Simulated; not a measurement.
Method: frozen-core CCSD(T)/def2-TZVPP // B3LYP-D3(BJ)/def2-TZVP run with an electronic-structure code. The geometry is that of the parent before the electron was removed.

Input:
```yaml
crystal:
  periodic: [false, false, false]
  atoms:
    - { symbol: C, position_ang: [2.398363, 0.968698, 0.012701] }
    - { symbol: N, position_ang: [1.463759, 0.27743, 0.087086] }
    - { symbol: C, position_ang: [0.299872, -0.540357, 0.171156] }
    - { symbol: C, position_ang: [-0.972485, 0.262287, -0.076239] }
    - { symbol: H, position_ang: [0.282628, -0.999068, 1.161502] }
    - { symbol: H, position_ang: [0.40025, -1.343575, -0.561145] }
    - { symbol: H, position_ang: [-1.075389, 1.057786, 0.661424] }
    - { symbol: H, position_ang: [-0.95725, 0.71175, -1.068864] }
    - { symbol: H, position_ang: [-1.839746, -0.39495, -0.004013] }
basis:
  gaussian: { orbitals: def2-TZVPP }
correlation:
  method: ccsd_t
total_charge: 1
magnetization:
  spin_polarized: true
  initial_magnetization: 1
```

Output:

```
WARN dft: RAYON_NUM_THREADS=6 ignored (pool sized by the plan → 6); use --threads N
Functional definition: HF
1150 factors; integrals over basis functions are off by at most 1.1e-3 eV
mean field evaluation 1: about -4635.0845 eV, gradient 3.9e1 eV
mean field evaluation 2: about -4635.0935 eV, gradient 3.9e1 eV
mean field evaluation 4: about -4642.5275 eV, gradient 5.7e0 eV
mean field evaluation 8: about -4643.0724 eV, gradient 1.3e0 eV
mean field evaluation 16: about -4635.0822 eV, gradient 3.9e1 eV
mean field evaluation 32: about -4642.1158 eV, gradient 6.1e-1 eV
mean field evaluation 64: about -4642.1256 eV, gradient 1.0e-1 eV
mean field evaluation 96: about -4642.1120 eV, gradient 1.5e-3 eV
mean field evaluation 128: about -4639.6349 eV, gradient 3.0e-1 eV
mean field evaluation 160: about -4642.1120 eV, gradient 5.6e-4 eV
mean field -4643.25975577 eV, -170.6366487101 hartree, gradient 4.8e-6 eV, S^2 1.169722; 4 other end points of the search recorded, 0 dependent functions left out
determinant -4643.25975577 eV, -170.6366487101 hartree, with singles and doubles -4661.40885813 eV, -171.3036159199 hartree
determinant -4642.12389032 eV, -170.5949064246 hartree, with singles and doubles -4660.28517421 eV, -171.2623212975 hartree
determinant -4642.11204245 eV, -170.5944710236 hartree, with singles and doubles -4660.24701892 eV, -171.2609191166 hartree
4 core orbitals not correlated
reference -4643.25975577 eV, -170.6366487101 hartree; 11, 10 occupied and 179, 180 virtual orbitals, 1150 factors
second order -16.50042058 eV of doubles, -0.00000000 eV of singles
cycle   1  -17.92864992 eV  change    -1.5e0 eV  update   3.0e-2
cycle   2  -17.98176025 eV  change   -5.3e-2 eV  update   8.1e-3
cycle   3  -17.98594487 eV  change   -4.2e-3 eV  update   4.2e-3
cycle   4  -17.99585049 eV  change   -9.9e-3 eV  update   2.3e-3
cycle   5  -18.00270003 eV  change   -6.8e-3 eV  update   1.2e-3
cycle   6  -18.00619891 eV  change   -3.5e-3 eV  update   6.5e-4
cycle   7  -18.00721873 eV  change   -1.0e-3 eV  update   2.3e-4
cycle   8  -18.00759933 eV  change   -3.8e-4 eV  update   1.1e-4
cycle   9  -18.00764703 eV  change   -4.8e-5 eV  update   5.5e-5
cycle  10  -18.00761908 eV  change    2.8e-5 eV  update   2.8e-5
cycle  11  -18.00762600 eV  change   -6.9e-6 eV  update   1.7e-5
perturbative correction -0.80867058 eV, -0.0297180955 hartree
Total energy: -4662.07605234 eV, -171.3281348549 hartree
```

Cost: very roughly 8 core-minutes.
